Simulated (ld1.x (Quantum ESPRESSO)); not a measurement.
K (Z = 19): TM pseudisation with PBEsol, scalar-relativistic reference atom.

```
Element                 : potassium
Generator               : ld1.x (Quantum ESPRESSO) 7.5
Type                    : norm-conserving Troullier–Martins (Kleinman–Bylander form)
Functional              : PBEsol
Relativity              : scalar-relativistic
Frozen core             : [Ar]
Valence charge          : 1
Reference configuration : 3d0 4s0.5 4p0 (charge +0.5)
Partial waves           : 4s (bound): rc 3.45 bohr; 4p (bound, empty): rc 3.85 bohr; 3d (bound, empty): rc 3.45 bohr
Local potential         : all-electron potential smoothed inside 2.75 bohr (lloc = -2)
Core correction         : a·sin(br)/r model core, default radius (core density twice the valence density)
```

All-electron outer shells of the reference configuration (PBEsol, scalar-relativistic, ld1.x):

```json
{"shell": "3p", "level (eV)": "-21.59", "outermost node (bohr)": "0.45", "outermost maximum (bohr)": "1.15"}
{"shell": "4s", "level (eV)": "-4.20", "outermost node (bohr)": "1.58", "outermost maximum (bohr)": "3.88"}
{"shell": "4p", "level (eV)": "-2.34", "outermost node (bohr)": "1.85", "outermost maximum (bohr)": "5.17"}
{"shell": "3d", "level (eV)": "-1.48", "outermost node (bohr)": "–", "outermost maximum (bohr)": "2.38"}
```

What the tests gave:

- Cutoffs needed: 6 Ry and 6 Ry (the cutoffs (Ry, on a coarse ladder) from which the occupation-weighted sum of valence levels, in a spherical-Bessel basis at the reference potential, stays within 10 and 1 mRy of its value at 400 Ry) The cutoffs count occupied waves only; the empty 3d level needs 12 Ry at the loose tolerance.
- Ghost test: no extra level below or beside the all-electron valence levels (s, p, d, f tested) (spherical-Bessel basis up to 400 Ry, 20 bohr box)
- Largest excitation error: +7.7 meV (all-electron minus pseudo) for 3d1 4s0 4p0, out of 4 test configurations

Generation and tests took about 1.5 s on one core of a shared server CPU.
